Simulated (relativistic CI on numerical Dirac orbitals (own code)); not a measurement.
Inner-shell lines of Re50+

These numbers are calculated, not measured: Dirac-Coulomb-Breit CI, separate exchange-only KLI orbitals for each configuration, QED by a radiative potential, unscaled Slater integrals (own radial code, finite nucleus).

Configurations in the expansion (outside the closed core 1s2 2p6 3s2 3p6): 2s²3d⁷, 2s3d⁷4p. Levels of other configurations are missing.

The table holds the strongest lines. The upper levels have an inner-shell vacancy. Auger decay, open to those above the ionisation limit, is not computed, and radiative decays to configurations outside the model are missing too. Absolute energies can be off by a few tenths of a per cent, so close lines can change order. LS names give the leading component, which can be well under half, for lower levels too. Brackets number the levels in order of energy.

```
 E (eV)                  Upper              Lower   A (s⁻¹)  gA (s⁻¹)
12713.5   2s3d⁷4p ⁴G°11/2 [21]   2s²3d⁷ ⁴F9/2 [1]  1.14e+14  1.37e+15
12717.4    2s3d⁷4p ⁴D°7/2 [27]   2s²3d⁷ ²D5/2 [3]  1.13e+14  9.05e+14
12720.3   2s3d⁷4p ⁴G°11/2 [35]   2s²3d⁷ ⁴F9/2 [5]  1.07e+14  1.29e+15
12720.4    2s3d⁷4p ⁶G°9/2 [33]   2s²3d⁷ ⁴F7/2 [4]  9.23e+13  9.23e+14
12721.0   2s3d⁷4p ²I°13/2 [40]  2s²3d⁷ ²H11/2 [9]  1.18e+14  1.66e+15
12725.9    2s3d⁷4p ²G°9/2 [50]  2s²3d⁷ ²F7/2 [10]  9.38e+13  9.38e+14
12728.7   2s3d⁷4p ²F°7/2 [113]  2s²3d⁷ ²D5/2 [18]  1.06e+14  8.45e+14
12728.9    2s3d⁷4p ⁴G°7/2 [91]  2s²3d⁷ ⁴F5/2 [13]  9.76e+13  7.81e+14
12729.9   2s3d⁷4p ²I°11/2 [97]  2s²3d⁷ ²H9/2 [15]  1.16e+14  1.39e+15
12732.5    2s3d⁷4p ²F°7/2 [22]   2s²3d⁷ ⁴F9/2 [1]  1.11e+14  8.89e+14
12733.2   2s3d⁷4p ²G°9/2 [101]  2s²3d⁷ ²H9/2 [15]  8.21e+13  8.21e+14
12736.6    2s3d⁷4p ²G°9/2 [57]  2s²3d⁷ ²H11/2 [9]  1.02e+14  1.02e+15
12838.6    2s3d⁷4p ⁴F°9/2 [65]   2s²3d⁷ ⁴F9/2 [1]  9.98e+13  9.98e+14
12839.4    2s3d⁷4p ⁴D°7/2 [66]   2s²3d⁷ ⁴F9/2 [1]  1.30e+14  1.04e+15
12843.0   2s3d⁷4p ⁴F°9/2 [121]   2s²3d⁷ ⁴F9/2 [5]  8.53e+13  8.53e+14
12845.0   2s3d⁷4p ²G°9/2 [134]  2s²3d⁷ ²H11/2 [9]  1.09e+14  1.09e+15
12845.3  2s3d⁷4p ⁴G°11/2 [136]  2s²3d⁷ ²H11/2 [9]  6.56e+13  7.87e+14
12845.5   2s3d⁷4p ⁴D°7/2 [122]   2s²3d⁷ ⁴F9/2 [5]  1.19e+14  9.52e+14
12845.8   2s3d⁷4p ⁴G°9/2 [115]   2s²3d⁷ ⁴F7/2 [4]  7.86e+13  7.86e+14
12847.0   2s3d⁷4p ²G°9/2 [149]  2s²3d⁷ ²F7/2 [10]  8.01e+13  8.01e+14
12851.4    2s3d⁷4p ²F°7/2 [86]   2s²3d⁷ ²D5/2 [3]  1.06e+14  8.51e+14
12851.7   2s3d⁷4p ⁴G°7/2 [188]  2s²3d⁷ ⁴F5/2 [13]  1.13e+14  9.04e+14
12852.6   2s3d⁷4p ²G°9/2 [200]  2s²3d⁷ ²H9/2 [15]  1.17e+14  1.17e+15
12852.9   2s3d⁷4p ⁴D°7/2 [221]  2s²3d⁷ ²D5/2 [18]  9.63e+13  7.70e+14
12853.0   2s3d⁷4p ²G°7/2 [201]  2s²3d⁷ ²H9/2 [15]  1.31e+14  1.04e+15
12853.9  2s3d⁷4p ²I°13/2 [147]  2s²3d⁷ ²H11/2 [9]  1.17e+14  1.64e+15
12853.9   2s3d⁷4p ⁴G°11/2 [71]   2s²3d⁷ ⁴F9/2 [1]  1.19e+14  1.43e+15
12854.3  2s3d⁷4p ²H°11/2 [203]  2s²3d⁷ ²H9/2 [15]  1.12e+14  1.34e+15
12854.7   2s3d⁷4p ²F°7/2 [171]  2s²3d⁷ ²F5/2 [11]  9.37e+13  7.50e+14
12855.9   2s3d⁷4p ²G°9/2 [208]  2s²3d⁷ ²F7/2 [17]  1.23e+14  1.23e+15
12856.4  2s3d⁷4p ⁴G°11/2 [140]   2s²3d⁷ ⁴F9/2 [5]  7.06e+13  8.47e+14
12857.2   2s3d⁷4p ²G°9/2 [167]  2s²3d⁷ ²F7/2 [10]  7.24e+13  7.24e+14
12858.5   2s3d⁷4p ²G°7/2 [214]  2s²3d⁷ ²F7/2 [17]  9.15e+13  7.32e+14
12858.7  2s3d⁷4p ²H°11/2 [156]  2s²3d⁷ ²H11/2 [9]  6.93e+13  8.32e+14
12858.8   2s3d⁷4p ²F°5/2 [229]  2s²3d⁷ ²D3/2 [19]  1.60e+14  9.61e+14
```

The run behind this needed 0.35 s of wall time on one thread (processor not recorded).
